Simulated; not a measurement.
Reactions of `C#COC=N`.

Isolated molecules relaxed with PBE0-D4/def2-TZVP; ΔE leaves out vibrations. CCSD(T)/CBS adds triple-zeta CCSD(T) − MP2 to the extrapolated MP2 energy (def2 sets, frozen cores). This one scheme is used for every species. For As, Se outer-core shells are correlated without core-valence functions, which leaves a few kJ/mol of doubt a bond. Scalar relativity is left out up to krypton. Each species was taken in one conformer, which may not be the lowest.

Task: Order these by ΔE at CCSD(T)/CBS, lowest first. (An estimate is asked.)
A. `C#COC=N` + `N[AsH][SiH3]` → `C#CN[AsH][SiH3]` + `N=CO`
B. `C#COC=N` + CH₃NH₂ → `CNC=N` + `C#CO`
C. `C#COC=N` + `OCF` → `N=COCF` + `C#CO`
D. `C#COC=N` + `[SiH3][SeH]` → `C#C[Se][SiH3]` + `N=CO`

Result: D (-78.0 kJ/mol), A (-60.3 kJ/mol), B (-29.6 kJ/mol), C (+15.8 kJ/mol).

Largest T1 diagnostic: 0.015, for `C#COC=N`.

Wall times of runs on species here: PBE0-D4/def2-TZVP vibrational analysis (11 runs), 10 s to 5.2 min each. They ran on 2 to 4 threads of various AMD EPYC and Arm Neoverse processors (where recorded). Some shared hosts; development build.
